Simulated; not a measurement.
Values are calculated unless marked as measured or tabulated.
Dispersion coefficients C6 (hartree bohr^6) between ground-configuration atoms and ions, from the Casimir-Polder integral (3/pi) of alpha_A(iw) alpha_B(iw). Code: a radial shooting solver on a logarithmic mesh with Libxc functionals. Model: scalar-relativistic Kohn-Sham, LB94 model potential, spin-polarised, spherical densities, finite nucleus; open shells are filled with parallel spins first (spin-orbit coupling, left out, can overturn this in heavy ions); Fermi nuclear charge, rms radius of each element as measured or else 0.836 A^(1/3) + 0.57 fm. Response by self-consistent Sternheimer equations with the Hartree and adiabatic LDA kernel, the relativistic mass of each level held fixed and spin-orbit coupling left out. For heavy and open-shell atoms this level of theory can miss by tens of per cent.

C6       Cr      N   Ti3+   Eu2+   Gd2+
Cr    366.6
N     84.63  24.33
Ti3+  33.14  10.99  5.938
Eu2+  110.3  34.19  17.21  51.29
Gd2+  133.7  39.90  19.37  58.56  67.40

Static polarisabilities (bohr^3): Cr ([Ar] 3d5 4s1) 50.72, N ([He] 2s2 2p3) 7.369, Ti3+ ([Ar] 3d1) 2.260, Eu2+ ([Xe] 4f7) 8.736, Gd2+ ([Xe] 4f7 5d1) 11.32. The combination rule 2 Ca Cb / ((alpha_b/alpha_a) Ca + (alpha_a/alpha_b) Cb) gives 29.10 for Cr-Ti3+, against 33.14 from the integral.

Run times: 5 timed runs behind this took 0.19 to 1.3 s of wall time each (median 0.56 s), on one thread (processor not recorded).
